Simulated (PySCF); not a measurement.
# How methods differ on the ionisation energy of At⁺

At⁺ [Xe] 4f14 5d10 6s2 6p4 (3P) → At²⁺ [Xe] 4f14 5d10 6s2 6p3 (4S), as a difference of total energies. All numbers are calculated (PySCF 2.14, a scalar-relativistic core potential, in def2-TZVPPD with the def2 core potential (60 electrons)). Correlated levels: valence: 5s2 5p6 5d10 frozen. The calculations carry no spin-orbit coupling.

```json
{"method": "UHF", "ionisation energy (eV)": "16.644", "difference from reference (eV)": "-1.236"}
{"method": "MP2 (valence)", "ionisation energy (eV)": "17.251", "difference from reference (eV)": "-0.629"}
{"method": "SCS-MP2 (valence)", "ionisation energy (eV)": "17.311", "difference from reference (eV)": "-0.569"}
{"method": "CCSD (valence)", "ionisation energy (eV)": "17.376", "difference from reference (eV)": "-0.504"}
{"method": "CCSD(T) (valence)", "ionisation energy (eV)": "17.399", "difference from reference (eV)": "-0.481"}
```

Reference: 17.88 ± 0.02 eV (semi-empirical (NIST evaluation); NIST Atomic Spectra Database, ionization energies).

Spin-orbit coupling is strong in these open shells (close to jj coupling). The scalar numbers leave it out and a first-order estimate fails, so it can dominate the gap to the real levels.

Errors of the correlated levels include the incompleteness of this basis and the frozen core.
